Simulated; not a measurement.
`CC[SiH](C)F` + H₂O → `C[SiH](O)F` + ethane at 500 K and 1 bar (formal hydrolysis of the Si–C bond).

Program: an electronic-structure code. Geometries: PBE0-D4/def2-TZVP. ΔE: electronic, gas phase. CCSD(T)/CBS is the MP2 limit (def2-TZVPP, def2-QZVPP) plus CCSD(T) − MP2 in def2-TZVPP, frozen cores. This one scheme is used for every species. One conformer a species, not always the lowest.

```csv
species,CCSD(T)/CBS energy (Eh),H − E (kJ/mol),S (J/(mol·K))
`CC[SiH](C)F`,-508.54021,351.7,432.0
H₂O,-76.37941,73.2,206.3
`C[SiH](O)F`,-505.24344,204.8,370.6
`CC`,-79.71954,220.5,259.9
```

H − E and S are ideal-gas, rigid-rotor, harmonic terms from PBE0-D4/def2-TZVP, for one conformer and one mirror image of each species. 1 Eh = 2625.50 kJ/mol, R = 8.31446 J/(mol·K).

**Question.** By hand: ΔE, ΔH, ΔS and ΔG.

**Answer.** ΔE = (-505.24344) + (-79.71954) − (-508.54021) − (-76.37941) = -0.04336 Eh = -113.8 kJ/mol. Δ(H − E) = 204.8 + 220.5 − 351.7 − 73.2 = 0.4, so ΔH = -113.4 kJ/mol. ΔS = 370.6 + 259.9 − 432.0 − 206.3 = -7.8 J/(mol·K). ΔG = -113.4 − 500 × (-7.8)/1000 = -109.5 kJ/mol.

**Question.** By hand: the equilibrium constant, and the temperature at which ΔG would vanish if ΔH and ΔS stayed fixed.

**Answer.** log₁₀ K = −ΔG/(RT ln 10) = 11.4. ΔG = 0 at ΔH/ΔS = 14538 K, far beyond where these terms or the molecules hold.

The number of gas molecules stays the same, so ΔS is small and ΔH decides. A doubt of 5 kJ/mol in ΔE shifts log₁₀ K by 0.5 here. Other conformers and mirror images would add mixing entropy, several J/(mol·K) or more a flexible species. These are equilibria of isolated gas molecules and say nothing of rates. Largest T1 diagnostic: 0.011 (customary marks: 0.02 for closed shells, 0.045 for open ones).

Wall times of runs on species here (3 to 14 atoms): PBE0-D4/def2-TZVPP single point (4 runs), 0.2 to 2.5 s each on 2 to 4 threads; MP2/def2-QZVPP single point (2 runs), 10 to 17 s each on 2 to 4 threads; CCSD(T)/def2-TZVPP single point (4 runs), 0.3 to 75 s each on 2 to 4 threads; CCSD(T)/def2-QZVPP single point (2 runs), 1.4 s to 4.8 min each on 2 threads. The processor was AMD EPYC 9R45 (where recorded). Some hosts were shared with other jobs. The program was a development build.
